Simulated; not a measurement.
Reactions of `[Cl][SnH2][Si](Cl)(Cl)Cl`.

Isolated molecules relaxed with PBE0-D4/def2-TZVP; ΔE leaves out vibrations. CCSD(T)/CBS adds triple-zeta CCSD(T) − MP2 to the extrapolated MP2 energy (def2 sets, frozen cores). This one scheme is used for every species. Functionals use def2-TZVPP. def2 core potentials past Kr. For Br, Ge, In, Sn outer-core shells are correlated without core-valence functions, which leaves a few kJ/mol of doubt a bond. Scalar relativity is left out up to krypton. One conformer a species, not always the lowest.

```tsv
reaction	CCSD(T)/CBS(def2) (eV)
`[Cl][SnH2][Si](Cl)(Cl)Cl` + `C[O][Ge]([OH])([O]C)[O]C` → `[OH][SnH2][Cl]` + `C[O][Ge]([O]C)([O]C)[Si](Cl)(Cl)Cl`	?
`[Cl][SnH2][Si](Cl)(Cl)Cl` + `C=CS` → `C=CS[Si](Cl)(Cl)Cl` + `[Cl][SnH3]`	-0.30
`[Cl][SnH2][Si](Cl)(Cl)Cl` + `C=[CH][InH2]` → `Cl[Si](Cl)(Cl)[SnH3]` + `C=[CH][InH][Cl]`	-0.55
`[Cl][SnH2][Si](Cl)(Cl)Cl` + HBr → `[Cl][SnH2][Br]` + trichlorosilane	-0.86
```

Fill in the missing values. (An estimate is asked.)

The calculation gave: `[Cl][SnH2][Si](Cl)(Cl)Cl` + `C[O][Ge]([OH])([O]C)[O]C` → `[OH][SnH2][Cl]` + `C[O][Ge]([O]C)([O]C)[Si](Cl)(Cl)Cl`: +0.31 eV.

Largest T1 diagnostic: 0.013, for `C=[CH][InH2]`.

Wall-clock times of runs on species here: PBE0-D4/def2-TZVP vibrational analysis (8 runs), 3.5 s to 6.9 min each. They ran on 2 to 4 threads of various AMD EPYC, Arm Neoverse and Intel Xeon processors (where recorded). Some shared hosts; development build.
